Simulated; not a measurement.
Reaction (substitution at a C–O bond): `[SiH3]OCI` + `O=CO` → `O=COCI` + `O[SiH3]`

Calculated with an electronic-structure code (gas phase, PBE0-D4/def2-TZVP geometries, no zero-point term in ΔE). CCSD(T)/CBS is the MP2 limit (def2-TZVPP, def2-QZVPP) plus CCSD(T) − MP2 in def2-TZVPP, frozen cores. This one scheme is used for every species. Functionals use def2-TZVPP. Elements past krypton have def2 core potentials. For I outer-core shells are correlated without core-valence functions, which leaves a few kJ/mol of doubt a bond. Each species was taken in one conformer, which may not be the lowest.

| level | ΔE (kJ/mol) |
| --- | --- |
| r2SCAN | 5.7 |
| HF/def2-TZVPP | 4.0 |
| CCSD(T)/def2-TZVPP | 0.4 |
| MP2/def2-QZVPP | 0.4 |

(1) What does CCSD(T)/CBS give? (An estimate is asked.)

Largest T1 diagnostic among the species: 0.016.

## Answers

(1) The program gave: +1.3 kJ/mol. The listed levels differ from it by 4.4, 2.7, -0.9, -0.9 kJ/mol.

In def2-TZVPP, CCSD(T) changes the Hartree–Fock value by −3.6 kJ/mol (the triples alone add −0.1 kJ/mol) and MP2 changes it by −4.1 kJ/mol.

CCSD(T)/CBS has its own doubt, a few kJ/mol and more with outer-core shells, so smaller differences from it don't rank the levels.

Wall times of runs on species here (5 to 9 atoms): PBE0-D4/def2-TZVPP single point (4 runs), 1 to 2.9 s each on 2 to 4 threads; CCSD(T)/def2-QZVPP single point, 8 min on 2 threads. They ran on AMD EPYC or Arm Neoverse V1 (where recorded). Some hosts were shared, so the times are rough. The program was a development build.
